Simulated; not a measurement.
CH3NO, SMILES `N[C]O` (charge 0, multiplicity 3).

Cartesian coordinates (Å):
```xyz
6

N     -0.8382    -0.1738     0.1027
C      0.2909     0.4289     0.6080
O      1.4793     0.4797    -0.0131
H     -1.3241    -0.7738     0.7546
H     -1.4926     0.4389    -0.3743
H      1.8848    -0.4000    -0.0480
```
Charge 0, spin multiplicity 3.

Question: Give the CASSCF energy and the corrected energy for the program with frozen-core SC-NEVPT2@CASSCF(2e,2o)/cc-pVTZ // PBE0-D3(BJ)/def2-TZVP.

Answer: 
* **CASSCF energy**: -168.8792 Ha
* **corrected energy**: -169.4449 Ha
